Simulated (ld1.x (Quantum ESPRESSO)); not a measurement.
K: TM pseudisation with PBEsol, scalar-relativistic reference atom.

Input for ld1.x (Quantum ESPRESSO) 7.5:

```
&input
   title='K', zed=19., rel=1, dft='PBESOL', iswitch=3,
   config='[Ar] 3d0 4s0.75 4p0',
   nld=3, rlderiv=4.55, eminld=-3.0, emaxld=5.0, deld=0.02
 /
 &inputp
   pseudotype=2, tm=.true., lloc=0,
   nlcc=.false.,
   file_pseudopw='K.UPF', file_wfcaegen='ae.wfc', file_wfcncgen='nc.wfc', file_beta='beta', file_chi='chi'
 /
3
3P  2  1   6.00   0.00  1.50  1.50  0.0
3D  3  2   0.00   0.00  4.20  4.20  0.0
4S  1  0   0.75   0.00  3.35  3.35  0.0
 &test
   configts(1)='3p6 3d0 4s0.75 4p0'
 /
```

Command:

```bash
ld1.x < K.in > K.out
```

Resulting log (shortened: banner, matrices, multipoles, cross overlaps and the repeated all-electron block are left out):

```
Program LD1 v.7.5
     --------------------------- All-electron run ----------------------------

     K
     scalar relativistic calculation

     atomic number is 19.00
     dft =PBESOL   lsd =0 sic =0 latt =0  beta=0.20 tr2=1.0E-14
     Exchange-correlation= PBESOL
                           (   1   4  10   8   0   0   0)
     mesh =1165 r(mesh) = 100.03909 a.u. xmin = -7.00 dx = 0.01250
     1 Ry =  13.60569312 eV, c = 137.03599908

     n l     nl                  e(Ry)          e(Ha)          e(eV)
     1 0     1S 1( 2.00)      -258.6103      -129.3051     -3518.5720
     2 0     2S 1( 2.00)       -26.0345       -13.0173      -354.2174
     2 1     2P 1( 6.00)       -20.6720       -10.3360      -281.2570
     3 0     3S 1( 2.00)        -2.6911        -1.3456       -36.6144
     3 1     3P 1( 6.00)        -1.4802        -0.7401       -20.1395
     3 2     3D 1( 0.00)        -0.0426        -0.0213        -0.5796
     4 0     4S 1( 0.75)        -0.2379        -0.1190        -3.2373
     4 1     4P 1( 0.00)        -0.1143        -0.0571        -1.5551

     final scf error:  3.3E-15 reached in  26 iterations

     Etot =   -1202.519429 Ry,    -601.259715 Ha,  -16361.110329 eV

     Ekin =    1209.544993 Ry,     604.772496 Ha,   16456.697992 eV
     Encl =   -2861.738518 Ry,   -1430.869259 Ha,  -38935.936076 eV
     Eh   =     514.683614 Ry,     257.341807 Ha,    7002.627309 eV
     Exc  =     -65.009518 Ry,     -32.504759 Ha,    -884.499553 eV

     normalization and overlap integrals

     s(1S/1S) =  1.000000  <r> =   0.0811  <r2> =    0.0089  r(max) =   0.0533
     s(2S/2S) =  1.000000  <r> =   0.3881  <r2> =    0.1786  r(max) =   0.3184
     s(2P/2P) =  1.000000  <r> =   0.3508  <r2> =    0.1527  r(max) =   0.2640
     s(3S/3S) =  1.000000  <r> =   1.2694  <r2> =    1.8671  r(max) =   1.0839
     s(3P/3P) =  1.000000  <r> =   1.4339  <r2> =    2.4454  r(max) =   1.1538
     s(3D/3D) =  1.000000  <r> =   6.9491  <r2> =   63.8555  r(max) =   5.5737
     s(4S/4S) =  1.000000  <r> =   4.7941  <r2> =   26.4255  r(max) =   4.0272
     s(4P/4P) =  1.000000  <r> =   6.5088  <r2> =   48.8389  r(max) =   5.4361

     ------------------------ End of All-electron run ------------------------

     --------------------- Generating NC pseudopotential ---------------------

      Generating local pot.: lloc=0, matching radius rcloc =   3.3500

      Wfc   3P  rcut= 1.500  Using Troullier-Martins method

      Wfc   3D  rcut= 4.181  Using Troullier-Martins method

     ------------------- End of pseudopotential generation -------------------

     Computing logarithmic derivative in   4.53502
     Message from routine run_pseudo:
     Warning: convergence not achieved
     Computing logarithmic derivative in   4.53502
     Computing the partial wave expansion
       no projector for channel:   0
     R is outside the sphere for l=    1 j= 0.00
     R is outside the sphere for l=    2 j= 0.00

     ---------------------- Testing the pseudopotential ----------------------

     K
     scalar relativistic calculation

     atomic number is 19.00   valence charge is  7.00
     dft =PBESOL   lsd =0 sic =0 latt =0  beta=0.20 tr2=1.0E-14
     mesh =1165 r(mesh) = 100.03909 xmin = -7.00 dx = 0.01250

     n l     nl             e AE (Ry)        e PS (Ry)    De AE-PS (Ry)
     2 1     3P   1( 6.00)       -1.48023       -1.48024        0.00001
     3 2     3D   1( 0.00)       -0.04260       -0.04260       -0.00000
     1 0     4S   1( 0.75)       -0.23794       -0.23794        0.00000
     3 1     4P   1( 0.00)       -0.11430       -0.10126       -0.01304  !

     eps = 3.3E-10  iter =201

     Etot =   -1202.519429 Ry,    -601.259715 Ha,  -16361.110329 eV
     Etotps =   -32.259470 Ry,     -16.129735 Ha,    -438.912443 eV

     Ekin =      16.948607 Ry,       8.474304 Ha,     230.597552 eV
     Encl =     -38.894264 Ry,     -19.447132 Ha,    -529.183418 eV
     Ehrt =      24.886251 Ry,      12.443126 Ha,     338.594696 eV
     Ecxc =      -5.591521 Ry,      -2.795761 Ha,     -76.076521 eV
     Epseu=     -29.608543 Ry,     -14.804272 Ha,    -402.844751 eV

     ---------------------- End of pseudopotential test ----------------------
```

Generation and configuration tests took about 3.9 s on one core of a shared server CPU.

Transferability test of the new file with ld1.x, input:

```
&input
   title='K', zed=19., rel=1, dft='PBESOL', iswitch=2,
   config='[Ar] 3d0 4s0.75 4p0'
 /
 &test
   file_pseudo='K.UPF', nconf=8,
   configts(1)='3p6 3d0 4s0.75 4p0',
   configts(2)='3p6 3d0 4s1 4p0',
   configts(3)='3p6 3d0 4s0 4p0',
   configts(4)='3p6 3d0 4s0.5 4p0',
   configts(5)='3p6 3d1 4s0 4p0',
   configts(6)='3p5 3d0 4s1 4p0',
   configts(7)='3p6 3d0.5 4s0.5 4p0',
   configts(8)='3p6 3d0 4s0 4p1'
 /
```

```bash
ld1.x < K.test.in > K.test.out
```

Pseudopotential blocks of its output, shortened (energy terms left out; the distinct warnings before each block abridged to one line each):

```
     Warning: convergence not achieved
     ---------------------- Testing the pseudopotential ----------------------

     n l     nl             e AE (Ry)        e PS (Ry)    De AE-PS (Ry)
     2 1     3P   1( 6.00)       -1.48023       -1.48024        0.00001
     3 2     3D   1( 0.00)       -0.04260       -0.04260       -0.00000
     1 0     4S   1( 0.75)       -0.23794       -0.23794        0.00000
     3 1     4P   1( 0.00)       -0.11430       -0.10126       -0.01304  !

     eps = 4.1E-11  iter =201

     Etot =   -1202.519429 Ry,    -601.259715 Ha,  -16361.110331 eV
     Etotps =   -32.259470 Ry,     -16.129735 Ha,    -438.912443 eV

     ---------------------- End of pseudopotential test ----------------------

          Warning: convergence not achieved
     ---------------------- Testing the pseudopotential ----------------------

     n l     nl             e AE (Ry)        e PS (Ry)    De AE-PS (Ry)
     2 1     3P   1( 6.00)       -1.38156       -1.38218        0.00062
     3 2     3D   1( 0.00)        0.00000        0.00000        0.00000
     1 0     4S   1( 1.00)       -0.16913       -0.16925        0.00012
     3 1     4P   1( 0.00)       -0.05841       -0.04865       -0.00976  !

     eps = 3.6E-12  iter =201

     Etot =   -1202.570258 Ry,    -601.285129 Ha,  -16361.801890 eV
     Etotps =   -32.310318 Ry,     -16.155159 Ha,    -439.604276 eV
     dEtot_ae =      -0.050829 Ry
     dEtot_ps =      -0.050849 Ry,   Delta E=       0.000020 Ry

     ---------------------- End of pseudopotential test ----------------------

          ---------------------- Testing the pseudopotential ----------------------

     n l     nl             e AE (Ry)        e PS (Ry)    De AE-PS (Ry)
     2 1     3P   1( 6.00)       -1.82492       -1.82194       -0.00298
     3 2     3D   1( 0.00)       -0.27422       -0.26779       -0.00643  !
     1 0     4S   1( 0.00)       -0.44603       -0.44434       -0.00169
     3 1     4P   1( 0.00)       -0.26939       -0.23737       -0.03201  !

     eps = 4.0E-17  iter =  7

     Etot =   -1202.260299 Ry,    -601.130150 Ha,  -16357.584684 eV
     Etotps =   -32.000909 Ry,     -16.000454 Ha,    -435.394542 eV
     dEtot_ae =       0.259130 Ry
     dEtot_ps =       0.258561 Ry,   Delta E=       0.000569 Ry

     ---------------------- End of pseudopotential test ----------------------

          Warning: convergence not achieved
     ---------------------- Testing the pseudopotential ----------------------

     n l     nl             e AE (Ry)        e PS (Ry)    De AE-PS (Ry)
     2 1     3P   1( 6.00)       -1.58723       -1.58641       -0.00082
     3 2     3D   1( 0.00)       -0.10905       -0.10846       -0.00059
     1 0     4S   1( 0.50)       -0.30858       -0.30823       -0.00035
     3 1     4P   1( 0.00)       -0.17176       -0.15493       -0.01683  !

     eps = 8.6E-13  iter =201

     Etot =   -1202.451145 Ry,    -601.225572 Ha,  -16360.181272 eV
     Etotps =   -32.191219 Ry,     -16.095610 Ha,    -437.983849 eV
     dEtot_ae =       0.068285 Ry
     dEtot_ps =       0.068250 Ry,   Delta E=       0.000034 Ry

     ---------------------- End of pseudopotential test ----------------------

          ---------------------- Testing the pseudopotential ----------------------

     n l     nl             e AE (Ry)        e PS (Ry)    De AE-PS (Ry)
     2 1     3P   1( 6.00)       -1.49676       -1.49799        0.00123
     3 2     3D   1( 1.00)       -0.04609       -0.04602       -0.00007
     1 0     4S   1( 0.00)       -0.22145       -0.22083       -0.00062
     3 1     4P   1( 0.00)       -0.10806       -0.09830       -0.00976  !

     eps = 4.5E-15  iter = 19

     Etot =   -1202.393224 Ry,    -601.196612 Ha,  -16359.393222 eV
     Etotps =   -32.133449 Ry,     -16.066724 Ha,    -437.197841 eV
     dEtot_ae =       0.126205 Ry
     dEtot_ps =       0.126021 Ry,   Delta E=       0.000184 Ry

     ---------------------- End of pseudopotential test ----------------------

          Warning: convergence not achieved
     Warning: n=2, l=1 expected 0 nodes, found 1
     Warning: n=3, l=2 expected 0 nodes, found 1
     ---------------------- Testing the pseudopotential ----------------------

     n l     nl             e AE (Ry)        e PS (Ry)    De AE-PS (Ry)
     2 1     3P   1( 5.00)       -2.30532       -2.34355        0.03822  !
     3 2     3D   1( 0.00)       -0.59978       -0.53157       -0.06821  !
     1 0     4S   1( 1.00)       -0.63110       -0.62638       -0.00473
     3 1     4P   1( 0.00)       -0.42319       -0.36727       -0.05591  !

     eps = 2.7E-12  iter =201

     Etot =   -1200.740419 Ry,    -600.370209 Ha,  -16336.905655 eV
     Etotps =   -30.458555 Ry,     -15.229278 Ha,    -414.409756 eV
     dEtot_ae =       1.779011 Ry
     dEtot_ps =       1.800914 Ry,   Delta E=      -0.021903 Ry

     ---------------------- End of pseudopotential test ----------------------

          Warning: convergence not achieved
     ---------------------- Testing the pseudopotential ----------------------

     n l     nl             e AE (Ry)        e PS (Ry)    De AE-PS (Ry)
     2 1     3P   1( 6.00)       -1.45719       -1.45751        0.00032
     3 2     3D   1( 0.50)       -0.02838       -0.02835       -0.00003
     1 0     4S   1( 0.50)       -0.20688       -0.20667       -0.00021
     3 1     4P   1( 0.00)       -0.09211       -0.08199       -0.01012  !

     eps = 1.9E-12  iter =201

     Etot =   -1202.481451 Ry,    -601.240725 Ha,  -16360.593607 eV
     Etotps =   -32.221505 Ry,     -16.110752 Ha,    -438.395908 eV
     dEtot_ae =       0.037979 Ry
     dEtot_ps =       0.037965 Ry,   Delta E=       0.000014 Ry

     ---------------------- End of pseudopotential test ----------------------

          ---------------------- Testing the pseudopotential ----------------------

     n l     nl             e AE (Ry)        e PS (Ry)    De AE-PS (Ry)
     2 1     3P   1( 6.00)       -1.49023       -1.51457        0.02435  !
     3 2     3D   1( 0.00)       -0.03231       -0.04200        0.00969  !
     1 0     4S   1( 0.00)       -0.21396       -0.22389        0.00993  !
     3 1     4P   1( 1.00)       -0.10042       -0.09773       -0.00269

     eps = 2.5E-15  iter = 19

     Etot =   -1202.458727 Ry,    -601.229363 Ha,  -16360.284430 eV
     Etotps =   -32.188213 Ry,     -16.094106 Ha,    -437.942943 eV
     dEtot_ae =       0.060703 Ry
     dEtot_ps =       0.071257 Ry,   Delta E=      -0.010554 Ry

     ---------------------- End of pseudopotential test ----------------------
```
